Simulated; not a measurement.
Reactions of CH6OSiTe, SMILES `O[SiH2]C[TeH]`.

Isolated molecules relaxed with PBE0-D4/def2-TZVP; ΔE leaves out vibrations. CCSD(T)/CBS is the MP2 limit (def2-TZVPP, def2-QZVPP) plus CCSD(T) − MP2 in def2-TZVPP, frozen cores. This one scheme is used for every species, atoms too. Functionals use def2-TZVPP. No spin–orbit coupling; open shells (•) take unrestricted orbitals. Spin–orbit coupling would lower the free atoms: a little for C, O, Si; strongly for Te. Elements past krypton have def2 core potentials. Bonds to I, Te are less sure, by a few kJ/mol each and by 10 to 20 or more in all where they break to atoms, as the def2 sets lack core-valence functions. Each species was taken in one conformer, which may not be the lowest. Close contacts that the SMILES don't draw, and that count in the energies: Te···Al 2.86 Å in `[CH3][AlH][CH2][TeH]`.

```tsv
reaction	B2PLYP (kJ/mol)	PBE-D4 (kJ/mol)	MP2/CBS(def2) (kJ/mol)
`O[SiH2]C[TeH]` + `C[SiH]1[O][AlH]1` → `C[SiH]1[O][Al]1[TeH]` + `C[SiH2]O`	-155	-150	-151
`O[SiH2]C[TeH]` → `OC[TeH]` + `[SiH2]`	420	413	463
`O[SiH2]C[TeH]` + CH₃NH₂ → `CNC[TeH]` + `O[SiH3]`	77	80	87
`O[SiH2]C[TeH]` + SiH₄ → `[SiH3][SiH2]C[TeH]` + H₂O	106	76	98
`O[SiH2]C[TeH]` + `CI` → `[TeH]CI` + `C[SiH2]O`	15	17	15
`O[SiH2]C[TeH]` + H₂ → H₂Te + `C[SiH2]O`	-56	-43	-30
`O[SiH2]C[TeH]` + CH₃OH → `COC[SiH2]O` + H₂Te	68	68	92
`O[SiH2]C[TeH]` → C• + 6 H• + O• + Si• + Te•	3259	3331	3364
`O[SiH2]C[TeH]` + PH₃ → `P[TeH]` + `C[SiH2]O`	-63	-62	-57
`O[SiH2]C[TeH]` + `[CH3][AlH2]` → `[CH3][AlH][CH2][TeH]` + `O[SiH3]`	-15	-18	-18
```

Problem. Give the CCSD(T)/CBS values in the same order. (Best estimate.)

Solution. The program gave: -148, 433, 84, 93, 18, -41, 80, 3334, -55, -17 kJ/mol.

Largest T1 diagnostic: 0.015, for `C[SiH]1[O][AlH]1`.

Wall times of runs on species here (2 to 13 atoms): PBE0-D4/def2-TZVPP single point (22 runs), 0.05 to 4.5 s each; PBE0-D4/def2-TZVP vibrational analysis (18 runs), 0.15 s to 2.7 min each. They ran on 2 to 4 threads of various AMD EPYC and Arm Neoverse processors (where recorded). Some hosts were shared with other jobs. The program was a development build.
